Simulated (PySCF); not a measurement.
Trend along the sixth-period p block: MAs molecules

r²SCAN with double-zeta basis sets in PySCF, for the lowest determinant that a PBE0 search found; no spin–orbit coupling. De refers to high-spin ground-configuration atoms. A positive dipole means M(−)As(+).

| M | basis | state (unpaired electrons) | Re (Å) | ωe (cm⁻¹) | De (eV) | μ (D) |
| --- | --- | --- | --- | --- | --- | --- |
| Tl | def2-SVP | triplet (π ↑↑) | 2.828 | 157 | 1.78 | -2.59 |
| Pb | def2-SVP | doublet (π ↑) | 2.533 | 241 | 2.40 | -2.40 |
| At | def2-SVP | triplet (π ↑↑) | 2.602 | 227 | 2.22 | 0.07 |

The shortest bond is that of AsPb (2.533 Å), the longest that of TlAs (2.828 Å).

The state changes along the series, so neighbouring rows are not always alike in their bonding.

These are scalar-relativistic numbers at best; spin–orbit coupling would shift them, the dissociation energy most. States were picked by a PBE0 search and need not be the measured ground states.
